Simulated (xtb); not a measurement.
xtb input (GFN1-xTB):

```bash
xtb mol.xyz --gfn 1 --sp --chrg 1 --uhf 1
```
mol.xyz:
```
3

Ga    -0.00000000    -0.00000000    -1.80751925
O      0.00000000     0.00000000     0.00000000
Ga     0.00000000     0.00000000     1.80751925
```

Output:

```
           -------------------------------------------------
          |                Calculation Setup                |
           -------------------------------------------------

           -------------------------------------------------
          |                 G F N 1 - x T B                 |
           -------------------------------------------------

        Reference                      10.1021/acs.jctc.7b00118
      * Hamiltonian:
        H0-scaling (s, p, d)           1.850000    2.250000    2.000000
        zeta-weighting                 0.000000
      * Dispersion:
        s8                             2.400000
        a1                             0.630000
        a2                             5.000000
        s9                             0.000000
      * Repulsion:
        kExp                           1.500000
        rExp                           1.000000
      * Coulomb:
        alpha                          2.000000
        third order                    atomic
        anisotropic                    false
      * Halogen bond correction:
        rad-scale                      1.300000
        damping                        0.440000

          ...................................................
          :                      SETUP                      :
          :.................................................:
          :  # basis functions                  24          :
          :  # atomic orbitals                  22          :
          :  # shells                            8          :
          :  # electrons                        11          :
          :  # halogen bonds                     0          :
          :  max. iterations                   250          :
          :  Hamiltonian                  GFN1-xTB          :
          :  restarted?                      false          :
          :  GBSA solvation                  false          :
          :  PC potential                    false          :
          :  electronic temp.          300.0000000     K    :
          :  accuracy                    1.0000000          :
          :  -> integral cutoff          0.2500000E+02      :
          :  -> integral neglect         0.1000000E-07      :
          :  -> SCF convergence          0.1000000E-05 Eh   :
          :  -> wf. convergence          0.2000000E-04 e    :
          :  Broyden damping             0.4000000          :
          :  net charge                          1          :
          :  unpaired electrons                  1          :
          ...................................................

 iter      E             dE          RMSdq      gap      omega  full diag
   1     -6.9258975 -0.692590E+01  0.527E+00    5.84       0.0  T
   2     -6.9313705 -0.547304E-02  0.247E+00    5.47       1.0  T
   3     -6.9280567  0.331384E-02  0.191E+00    5.80       1.0  T
   4     -6.9349301 -0.687346E-02  0.281E-02    5.61       2.1  T
   5     -6.9349332 -0.309095E-05  0.526E-03    5.61      11.0  T
   6     -6.9349332 -0.555824E-08  0.756E-04    5.61      76.4  T
   7     -6.9349332 -0.271783E-08  0.224E-05    5.61    2577.2  T
   8     -6.9349332 -0.241052E-11  0.171E-06    5.61   33734.6  T

   *** convergence criteria satisfied after 8 iterations ***

         #    Occupation            Energy/Eh            Energy/eV
      -------------------------------------------------------------
         1        2.0000           -0.9022131             -24.5505
         2        2.0000           -0.7540870             -20.5198
         3        2.0000           -0.6783317             -18.4583
         4        2.0000           -0.6783317             -18.4583
         5        2.0000           -0.6492258             -17.6663
         6        1.0000           -0.5820833             -15.8393 (HOMO)
         7                         -0.3760509             -10.2329 (LUMO)
         8                         -0.3760509             -10.2329
         9                         -0.3249550              -8.8425
        10                         -0.3249550              -8.8425
        11                         -0.3202098              -8.7134
       ...                                ...                  ...
        22                          0.2860855               7.7848
      -------------------------------------------------------------
                  HL-Gap            0.2060325 Eh            5.6064 eV
             Fermi-level           -0.5478293 Eh          -14.9072 eV

 SCC (total)                   0 d,  0 h,  0 min,  0.004 sec
 SCC setup                      ...        0 min,  0.000 sec (  1.769%)
 Dispersion                     ...        0 min,  0.000 sec (  0.672%)
 classical contributions        ...        0 min,  0.000 sec (  0.401%)
 integral evaluation            ...        0 min,  0.001 sec ( 27.483%)
 iterations                     ...        0 min,  0.001 sec ( 30.971%)
 molecular gradient             ...        0 min,  0.001 sec ( 35.213%)
 printout                       ...        0 min,  0.000 sec (  3.150%)

         :::::::::::::::::::::::::::::::::::::::::::::::::::::
         ::                     SUMMARY                     ::
         :::::::::::::::::::::::::::::::::::::::::::::::::::::
         :: total energy              -6.925096048520 Eh    ::
         :: gradient norm              0.013454975416 Eh/a0 ::
         :: HOMO-LUMO gap              5.606428391558 eV    ::
         ::.................................................::
         :: SCC energy                -6.934933243583 Eh    ::
         :: -> electrostatic           0.116270590141 Eh    ::
         :: repulsion energy           0.010688235361 Eh    ::
         :: dispersion energy         -0.000851040299 Eh    ::
         :: halogen bond corr.         0.000000000000 Eh    ::
         :: add. restraining           0.000000000000 Eh    ::
         :: total charge               1.000000000000 e     ::
         :::::::::::::::::::::::::::::::::::::::::::::::::::::

           -------------------------------------------------
          |                Property Printout                |
           -------------------------------------------------

    * Orbital Energies and Occupations

         #    Occupation            Energy/Eh            Energy/eV
      -------------------------------------------------------------
         1        2.0000           -0.9022131             -24.5505
         2        2.0000           -0.7540870             -20.5198
         3        2.0000           -0.6783317             -18.4583
         4        2.0000           -0.6783317             -18.4583
         5        2.0000           -0.6492258             -17.6663
         6        1.0000           -0.5820833             -15.8393 (HOMO)
         7                         -0.3760509             -10.2329 (LUMO)
         8                         -0.3760509             -10.2329
         9                         -0.3249550              -8.8425
        10                         -0.3249550              -8.8425
        11                         -0.3202098              -8.7134
        12                         -0.3202098              -8.7134
        13                         -0.2418985              -6.5824
        14                         -0.2418985              -6.5824
        15                         -0.2329660              -6.3393
        16                         -0.2087542              -5.6805
        17                         -0.1601877              -4.3589
       ...                                ...                  ...
        22                          0.2860855               7.7848
      -------------------------------------------------------------
                  HL-Gap            0.2060325 Eh            5.6064 eV
Note: The following floating-point exceptions are signalling: IEEE_DENORMAL
normal termination of xtb
             Fermi-level           -0.5478293 Eh          -14.9072 eV

  Mulliken/CM5 charges         n(s)   n(p)   n(d)
     1Ga    0.72977  0.76362   1.655  0.480  0.135
     2O    -0.45954 -0.52723   1.694  4.765  0.000
     3Ga    0.72977  0.76362   1.655  0.480  0.135

Wiberg/Mayer (AO) data.
largest (>0.10) Wiberg bond orders for each atom

 ---------------------------------------------------------------------------
     #   Z sym  total        # sym  WBO       # sym  WBO       # sym  WBO
 ---------------------------------------------------------------------------
     1  31 Ga   1.478 --     2 O    1.129     3 Ga   0.349
     2   8 O    2.257 --     1 Ga   1.129     3 Ga   1.129
     3  31 Ga   1.478 --     2 O    1.129     1 Ga   0.349
 ---------------------------------------------------------------------------

Topologies differ in total number of bonds
Writing topology from bond orders to xtbtopo.mol

 dipole moment from electron density (au)
     X       Y       Z
   0.0000   0.0000   0.0000  total (Debye):    0.000

           -------------------------------------------------
          | TOTAL ENERGY               -6.925096048520 Eh   |
          | GRADIENT NORM               0.013454975416 Eh/α |
          | HOMO-LUMO GAP               5.606428391558 eV   |
           -------------------------------------------------

------------------------------------------------------------------------
------------------------------------------------------------------------
 total:
 SCF:
```
